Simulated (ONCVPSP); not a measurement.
protactinium: ONCV pseudisation with LDA (Perdew-Zunger), scalar-relativistic reference atom.

ONCVPSP 4.0.1 was run on this input:

```
# ATOM AND REFERENCE CONFIGURATION
# atsym  z   nc   nv     iexc    psfile
  Pa 91.00   13    5        3      upf
#
#   n    l    f
    1    0    2.00
    2    0    2.00
    2    1    6.00
    3    0    2.00
    3    1    6.00
    3    2   10.00
    4    0    2.00
    4    1    6.00
    4    2   10.00
    4    3   14.00
    5    0    2.00
    5    1    6.00
    5    2   10.00
    5    3    2.00
    6    0    2.00
    6    1    6.00
    6    2    1.50
    7    0    1.50
#
# PSEUDOPOTENTIAL AND OPTIMIZATION
# lmax
    3
#
#   l,   rc,      ep,       ncon, nbas, qcut
    0    2.75    0.00    4    8    5.70
    1    2.95    0.00    4    9    5.90
    2    3.95    0.00    3    8    3.60
    3    1.25    0.00    4    8    7.90
#
# LOCAL POTENTIAL
# lloc, lpopt,  rc(5),   dvloc0
    4    5    1.20    1.00
#
# VANDERBILT-KLEINMAN-BYLANDER PROJECTORs
# l, nproj, debl
    0    2    2.20
    1    2    1.60
    2    2    2.00
    3    1    3.40
#
# MODEL CORE CHARGE
# icmod, fcfact, rcfact
    3    5.25    1.75
#
# LOG DERIVATIVE ANALYSIS
# epsh1, epsh2, depsh
   -3.00    5.00    0.02
#
# OUTPUT GRID
# rlmax, drl
    6.00    0.01
#
# TEST CONFIGURATIONS
# ncnf
    4
# nvcnf
#   n    l    f
    5
    5    3    2.00
    6    0    2.00
    6    1    6.00
    6    2    1.00
    7    0    2.00
#
    5
    5    3    2.00
    6    0    2.00
    6    1    6.00
    6    2    1.00
    7    0    1.00
#
    5
    5    3    2.00
    6    0    2.00
    6    1    6.00
    6    2    1.00
    7    0    0.00
#
    5
    5    3    3.00
    6    0    2.00
    6    1    6.00
    6    2    0.00
    7    0    1.00
#
```

Command:

```bash
oncvpsp.x < Pa.dat > Pa.out
```

Resulting log (shortened: citation, most of the input echo, consistency checks and plot data are left out):

```
ONCVPSP  (Optimized Norm-Conservinng Vanderbilt PSeudopotential)
scalar-relativistic version 4.0.1

#   n    l    f        energy (Ha)
    1    0    2.00    -4.1515720E+03
    2    0    2.00    -7.7301546E+02
    2    1    6.00    -6.4444592E+02
    3    0    2.00    -1.9438748E+02
    3    1    6.00    -1.5861929E+02
    3    2   10.00    -1.2711729E+02
    4    0    2.00    -4.9113982E+01
    4    1    6.00    -3.7428969E+01
    4    2   10.00    -2.5517510E+01
    4    3   14.00    -1.2817212E+01
    5    0    2.00    -1.0816443E+01
    5    1    6.00    -7.2198575E+00
    5    2   10.00    -3.4073964E+00
    5    3    2.00    -7.6975122E-02
    6    0    2.00    -1.6709170E+00
    6    1    6.00    -8.1301455E-01
    6    2    1.50    -8.3471391E-02
    7    0    1.50    -1.5318881E-01

Reference configufation results
  iterations    27
  all-electron total energy (Ha)   -2.71922378D+04

Begin loop to  construct optimized pseudo wave functions
and semi-local pseudopoentials for all angular momenta

Calculating optimized projector #   1

 for l=   0

    Fraction of norm inside rc  0.984254
    Optimizing pswf for qcut=   5.70 a_B^-1,  ecut=  16.27 Ha
    Residual kinetic energy error=  1.26D-08 Ha

    Energy error per electron        Cutoff
         Ha          eV             Ha
         0.01000     0.27211        6.18
         0.00100     0.02721        8.72
         0.00010     0.00272       10.73
         0.00001     0.00027       12.44

Calculating optimized projector #   2

 for l=   0

    Fraction of norm inside rc  0.136344
    Optimizing pswf for qcut=   5.70 a_B^-1,  ecut=  16.27 Ha
    Residual kinetic energy error=  2.09D-08 Ha

    Energy error per electron        Cutoff
         Ha          eV             Ha
         0.01000     0.27211        4.90
         0.00100     0.02721        8.42
         0.00010     0.00272       10.79
         0.00001     0.00027       12.72

   Wellstate for l =  1  n =  8
     eigenvalue =   0.7870
     asymptotic potential =   1.2870
     half-point radius =  5.7456

Calculating optimized projector #   1

 for l=   1

    Fraction of norm inside rc  0.941764
    Optimizing pswf for qcut=   5.90 a_B^-1,  ecut=  17.43 Ha
    Residual kinetic energy error=  1.97D-09 Ha

    Energy error per electron        Cutoff
         Ha          eV             Ha
         0.01000     0.27211        3.38
         0.00100     0.02721        7.10
         0.00010     0.00272       10.19
         0.00001     0.00027       12.19

Calculating optimized projector #   2

 for l=   1

    Fraction of norm inside rc  0.201158
    Optimizing pswf for qcut=   5.90 a_B^-1,  ecut=  17.43 Ha
    Residual kinetic energy error=  1.39D-08 Ha

    Energy error per electron        Cutoff
         Ha          eV             Ha
         0.01000     0.27211        3.64
         0.00100     0.02721        8.75
         0.00010     0.00272       11.49
         0.00001     0.00027       13.47

   Wellstate for l =  2  n =  9
     eigenvalue =   1.9165
     asymptotic potential =   2.4165
     half-point radius =  6.1585

Calculating optimized projector #   1

 for l=   2

    Fraction of norm inside rc  0.714588
    Optimizing pswf for qcut=   3.60 a_B^-1,  ecut=   6.48 Ha
    Residual kinetic energy error=  2.39D-07 Ha

    Energy error per electron        Cutoff
         Ha          eV             Ha
         0.01000     0.27211        2.86
         0.00100     0.02721        3.91
         0.00010     0.00272        4.77
         0.00001     0.00027        5.42

Calculating optimized projector #   2

 for l=   2

    Fraction of norm inside rc  0.260876
    Optimizing pswf for qcut=   3.60 a_B^-1,  ecut=   6.48 Ha
    Residual kinetic energy error=  1.99D-04 Ha

    Energy error per electron        Cutoff
         Ha          eV             Ha
         0.01000     0.27211        4.12
         0.00100     0.02721        5.28
         0.00010     0.00272        9.43
         0.00001     0.00027       21.82

Calculating optimized projector #   1

 for l=   3

    Fraction of norm inside rc  0.390134
    Optimizing pswf for qcut=   7.91 a_B^-1,  ecut=  31.26 Ha
    Residual kinetic energy error=  2.94D-02 Ha

    Energy error per electron        Cutoff
         Ha          eV             Ha
         0.01000     0.27211       48.83
         0.00100     0.02721      155.63
         0.00010     0.00272      179.67
         0.00001     0.00027      239.27

Construct Vanderbilt / Kleinmman-Bylander projectors

B matrix Hermiticity error, ll=   0
   1   2    1.4013E-04

  Orthonormal projector coefficients  1.1477E+01  1.0222E+00

B matrix Hermiticity error, ll=   1
   1   2   -1.4445E-04

  Orthonormal projector coefficients  8.5897E+00  7.1992E-01

B matrix Hermiticity error, ll=   2
   1   2    7.7779E-05

  Orthonormal projector coefficients  9.6091E+00  1.0142E+00

Model core correction analysis
  based on d2Exc/dn_idn_j

d2excae - all-electron derivatives

   -1.342071D-02   -1.490459D-02   -1.259847D-02   -5.959492D-03
   -3.595685D-03
   -1.490406D-02   -2.054251D-02   -1.686974D-02   -5.000631D-03
   -1.758521D-03
   -1.259794D-02   -1.686973D-02   -1.811085D-02   -8.934923D-03
   -3.693494D-03
   -5.958918D-03   -5.000347D-03   -8.934527D-03   -1.481616D-02
   -1.500898D-02
   -3.594953D-03   -1.758481D-03   -3.693136D-03   -1.500546D-02
   -2.015804D-02

d2excps - pseudofunction derivatives with no core correction

   -2.918788D-02   -2.911748D-02   -2.042620D-02   -7.006082D-03
   -4.815361D-03
   -2.911694D-02   -3.219769D-02   -2.246505D-02   -5.860874D-03
   -2.856480D-03
   -2.042640D-02   -2.246597D-02   -2.131434D-02   -9.603324D-03
   -4.185497D-03
   -7.006028D-03   -5.861355D-03   -9.603512D-03   -1.524366D-02
   -1.516720D-02
   -4.814755D-03   -2.856586D-03   -4.185088D-03   -1.516368D-02
   -2.024934D-02

rms 2nd derivative error    6.307407E-03

rmatch, rhocmatch    1.2881    3.7119

Teter function model core charge with specified parameters

d2excps - pseudofunction derivatives with core correction

   -1.397468D-02   -1.396017D-02   -1.098842D-02   -5.043715D-03
   -3.511527D-03
   -1.396017D-02   -1.524090D-02   -1.192249D-02   -3.676557D-03
   -1.547522D-03
   -1.098841D-02   -1.192248D-02   -1.256966D-02   -6.902447D-03
   -3.296381D-03
   -5.043415D-03   -3.676511D-03   -6.902221D-03   -1.374439D-02
   -1.468155D-02
   -3.510817D-03   -1.547481D-03   -3.296015D-03   -1.467803D-02
   -1.991730D-02

rms 2nd derivative error    2.283142E-03

Pseudoatom total energy  -44.264011

Diagnostic tests using Vanderbilt-Kleinman-Bylander pseudopotentials
  1 or more projectors used as specified by nproj input data

   l    rcore       rmatch      e in        delta e   norm test  slope test

   0   2.7535839   2.8371887  -1.6709170   0.0000008   1.0001525   1.0001412
   0   2.7535839   2.8371887  -0.1531888   0.0000005   1.0000185   1.0000144

   1   2.9585171   3.0483441  -0.8130145  -0.0000049   0.9997386   0.9997337
   1   2.9585171   3.0483441   0.7869854   0.0000080   1.0000882   1.0000882

   2   3.9662048   4.0866274  -0.0834714  -0.0000031   1.0000051   0.9999774
   2   3.9662048   4.0866274   1.9165286   0.0000433   1.0000161   1.0000161

   3   1.2501579   1.2881154  -0.0769751   0.0000656   1.0000446   0.9999672

 Testing for bound ghosts
   n   l    E NL Schr. Eq   E Basis Diag.   E Cutoff

       0                       -6.413864     35.05  WARNING - GHOST(-)
   1   0       -1.670916       -1.670914     35.05
   2   0       -0.153188       -0.146754     35.05

   2   1       -0.813019       -0.813018     45.38

   3   2       -0.083475       -0.083298     21.91

   4   3       -0.076910       -0.051421    188.80

 Testing for highly-localized positive-energy ghosts
       l    <radius>/rc     E Basis Diag.   E Cutoff

       1        0.185507       -0.730844     45.38  WARNING - GHOST(+)

       2        0.994175        4.518128     21.91  WARNING - GHOST(+)

       2        0.836814        9.070429     21.91  WARNING - GHOST(+)

Test configuration 0

   n   l     f        eae           eps        diff
   1   0  2.0000-4151.57201380
   2   0  2.0000 -773.01546248
   2   1  6.0000 -644.44591614
   3   0  2.0000 -194.38747671
   3   1  6.0000 -158.61928983
   3   2 10.0000 -127.11728771
   4   0  2.0000  -49.11398169
   4   1  6.0000  -37.42896905
   4   2 10.0000  -25.51751025
   4   3 14.0000  -12.81721241
   5   0  2.0000  -10.81644307
   5   1  6.0000   -7.21985755
   5   2 10.0000   -3.40739644
   5   3  2.0000   -0.07697512   -0.07690951    6.56D-05
   6   0  2.0000   -1.67091697   -1.67091615    8.26D-07
   6   1  6.0000   -0.81301455   -0.81301946   -4.91D-06
   6   2  1.5000   -0.08347139   -0.08347451   -3.12D-06
   7   0  1.5000   -0.15318881   -0.15318830    5.03D-07

    Total energies and differences
      AE_ref= -2.71922378D+04  AE_tst= -2.71922378D+04  dif=  0.00D+00
      PS_ref= -4.42640112D+01  PS_tst= -4.42640112D+01  dif=  7.11D-15
      PSP excitation error= -7.11D-15

Test configuration 1

   n   l     f        eae           eps        diff
   1   0  2.0000-4151.58663768
   2   0  2.0000 -773.03084275
   2   1  6.0000 -644.46129315
   3   0  2.0000 -194.40253392
   3   1  6.0000 -158.63434360
   3   2 10.0000 -127.13243054
   4   0  2.0000  -49.12898308
   4   1  6.0000  -37.44397613
   4   2 10.0000  -25.53253692
   4   3 14.0000  -12.83221096
   5   0  2.0000  -10.83154037
   5   1  6.0000   -7.23502921
   5   2 10.0000   -3.42280645
   5   3  2.0000   -0.09170015   -0.09119587    5.04D-04
   6   0  2.0000   -1.68688300   -1.68625592    6.27D-04
   6   1  6.0000   -0.82778172   -0.82777691    4.81D-06
   6   2  1.0000   -0.09211065   -0.09226932   -1.59D-04
   7   0  2.0000   -0.15893500   -0.15889209    4.29D-05

    Total energies and differences
      AE_ref= -2.71922378D+04  AE_tst= -2.71922719D+04  dif= -3.41D-02
      PS_ref= -4.42640112D+01  PS_tst= -4.42981144D+01  dif= -3.41D-02
      PSP excitation error= -9.56D-06

Test configuration 2

   n   l     f        eae           eps        diff
   1   0  2.0000-4151.80892964
   2   0  2.0000 -773.25221877
   2   1  6.0000 -644.68269184
   3   0  2.0000 -194.62353040
   3   1  6.0000 -158.85534059
   3   2 10.0000 -127.35341367
   4   0  2.0000  -49.35005985
   4   1  6.0000  -37.66505755
   4   2 10.0000  -25.75360208
   4   3 14.0000  -13.05323221
   5   0  2.0000  -11.05247723
   5   1  6.0000   -7.45599281
   5   2 10.0000   -3.64384917
   5   3  2.0000   -0.31139908   -0.31134565    5.34D-05
   6   0  2.0000   -1.90855329   -1.90824344    3.10D-04
   6   1  6.0000   -1.04878166   -1.04882852   -4.69D-05
   6   2  1.0000   -0.29498783   -0.29524096   -2.53D-04
   7   0  1.0000   -0.34528488   -0.34542741   -1.43D-04

    Total energies and differences
      AE_ref= -2.71922378D+04  AE_tst= -2.71920218D+04  dif=  2.16D-01
      PS_ref= -4.42640112D+01  PS_tst= -4.40478340D+01  dif=  2.16D-01
      PSP excitation error= -1.65D-04

Test configuration 3

   n   l     f        eae           eps        diff
   1   0  2.0000-4152.06588624
   2   0  2.0000 -773.50794315
   2   1  6.0000 -644.93844064
   3   0  2.0000 -194.87868960
   3   1  6.0000 -159.11049706
   3   2 10.0000 -127.60856276
   4   0  2.0000  -49.60524893
   4   1  6.0000  -37.92024003
   4   2 10.0000  -26.00875560
   4   3 14.0000  -13.30832393
   5   0  2.0000  -11.30724821
   5   1  6.0000   -7.71072108
   5   2 10.0000   -3.89853583
   5   3  2.0000   -0.56292674   -0.56385242   -9.26D-04
   6   0  2.0000   -2.16301856   -2.16356069   -5.42D-04
   6   1  6.0000   -1.30087344   -1.30145952   -5.86D-04
   6   2  1.0000   -0.52257173   -0.52330708   -7.35D-04

    Total energies and differences
      AE_ref= -2.71922378D+04  AE_tst= -2.71915765D+04  dif=  6.61D-01
      PS_ref= -4.42640112D+01  PS_tst= -4.36019170D+01  dif=  6.62D-01
      PSP excitation error= -7.89D-04

Test configuration 4

   n   l     f        eae           eps        diff
   1   0  2.0000-4151.67808276
   2   0  2.0000 -773.11470617
   2   1  6.0000 -644.54577301
   3   0  2.0000 -194.47631830
   3   1  6.0000 -158.70815961
   3   2 10.0000 -127.20688288
   4   0  2.0000  -49.20405329
   4   1  6.0000  -37.51933566
   4   2 10.0000  -25.60791511
   4   3 14.0000  -12.90654463
   5   0  2.0000  -10.90800687
   5   1  6.0000   -7.31402607
   5   2 10.0000   -3.50871620
   5   3  3.0000   -0.21943901   -0.21905296    3.86D-04
   6   0  2.0000   -1.81525406   -1.80895449    6.30D-03
   6   1  6.0000   -0.97733804   -0.97490449    2.43D-03
   7   0  1.0000   -0.32540020   -0.32539851    1.70D-06

    Total energies and differences
      AE_ref= -2.71922378D+04  AE_tst= -2.71920085D+04  dif=  2.29D-01
      PS_ref= -4.42640112D+01  PS_tst= -4.40319468D+01  dif=  2.32D-01
      PSP excitation error= -2.83D-03
```

Note: ghosts flagged at negative energy: s at -174.5 eV, p at -19.9 eV; GHOST(+) flagged for d at 122.9 eV, d at 246.8 eV. A true bound ghost makes a file unfit for plane-wave use.

The run took about 6 s on one core of a shared server CPU.
